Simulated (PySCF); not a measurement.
Trends in electronic spectra. Method: PySCF 2.14.0, density-fitted response routines, TDDFT B3LYP/def2-SVPD, vertical, gas phase, core orbitals frozen in the response. Geometries: GFN2-xTB; one conformer of each isolated species. Triplets are in the Tamm–Dancoff approximation. 'Strongest' means the level of largest summed f among the lowest 8 singlets; it needn't be the same kind of state in each.

Problem. Rank by computed lowest singlet excitation energy, lowest first.
A. `O=[P@@H]1C=C([SiH3])CC1`
B. `CO[Si@@H](F)C=O`
C. `N#C[C@@]1(F)C(F)=C1CF`
D. `O=C(O)C[SiH2]F`
E. `[SiH3][C@@H]1[P@@H](=O)[C@@H]1C=C`
F. `N#C[C@H]1CC[SiH2]SC1`
G. `N#CCC1(F)C(F)=C1F`

Solution. B (3.14 eV), A (5.02 eV), E (5.36 eV), F (5.49 eV), D (5.72 eV), C (6.43 eV), G (6.73 eV).

| SMILES | S1 (eV) | first f ≥ 0.01 (nm) | strongest (eV) | T1 (eV) | HOMO (eV) | S1 mainly |
| --- | --- | --- | --- | --- | --- | --- |
| CO[Si@@H](F)C=O | 3.14 | 211 | 7.35 | 2.44 | -7.10 | H→L (99%) |
| O=[P@@H]1C=C([SiH3])CC1 | 5.02 | 194 | 6.39 | 4.13 | -7.43 | H→L (84%) |
| C=C[C@@H]1[C@H]([SiH3])[P@H]1=O | 5.36 | 231 | 6.27 | 4.05 | -6.75 | H→L (81%) |
| N#C[C@H]1CC[SiH2]SC1 | 5.49 | 216 | 6.86 | 5.08 | -6.93 | H→L (83%) |
| O=C(O)C[SiH2]F | 5.72 | 181 | 7.22 | 5.25 | -8.13 | H→L (81%) |
| N#C[C@@]1(F)C(F)=C1CF | 6.43 | 177 | 7.00 | 5.03 | -9.04 | H→L (48%) |
| N#CCC1(F)C(F)=C1F | 6.73 | 184 | 6.73 | 5.31 | -8.64 | H→L (96%) |

H and L stand for HOMO and LUMO.

- `CO[Si@@H](F)C=O`: Löwdin shares by element: HOMO oxygen 53% or more, carbon 20% or more, hydrogen 10% or more, silicon 10%; LUMO carbon 40% or more, oxygen 34% or more, silicon 11%, hydrogen 5% or more.
- `O=[P@@H]1C=C([SiH3])CC1`: Löwdin shares by element: HOMO oxygen 52%, carbon 20% or more, phosphorus 12% (atoms not listed hold the other 16%); LUMO carbon 61% or more, phosphorus 9%, silicon 8% (atoms not listed hold the other 22%).
- `C=C[C@@H]1[C@H]([SiH3])[P@H]1=O`: Löwdin shares by element: HOMO carbon 32% or more, oxygen 23%, phosphorus 13% (atoms not listed hold the other 31%); LUMO carbon 60% or more, phosphorus 9% (atoms not listed hold the other 32%).
- `N#C[C@H]1CC[SiH2]SC1`: Löwdin shares by element: HOMO sulfur 69%, carbon 9% or more, silicon 8%; LUMO sulfur 29%, silicon 12%, carbon 11% or more, nitrogen 8% (atoms not listed hold the other 40%).
- `O=C(O)C[SiH2]F`: Löwdin shares by element: HOMO oxygen 78%, carbon 17%; LUMO carbon 32%, silicon 20%, oxygen 18% or more (atoms not listed hold the other 30%).
- `N#C[C@@]1(F)C(F)=C1CF`: Löwdin shares by element: HOMO carbon 49% or more, nitrogen 13% (atoms not listed hold the other 38%); LUMO carbon 66% or more, fluorine 8% or more (atoms not listed hold the other 25%).
- `N#CCC1(F)C(F)=C1F`: Löwdin shares by element: HOMO carbon 56% or more, fluorine 25% or more (atoms not listed hold the other 19%); LUMO carbon 53% or more, fluorine 10% or more (atoms not listed hold the other 37%).

Timing: 7 timed runs behind this (TDDFT B3LYP/def2-SVPD; inputs of 11 to 17 atoms) took 33 to 72 s of wall time each (median 42 s), on one thread of various AMD EPYC and Arm Neoverse processors (where recorded). Some hosts were shared with other jobs, which can slow a run.
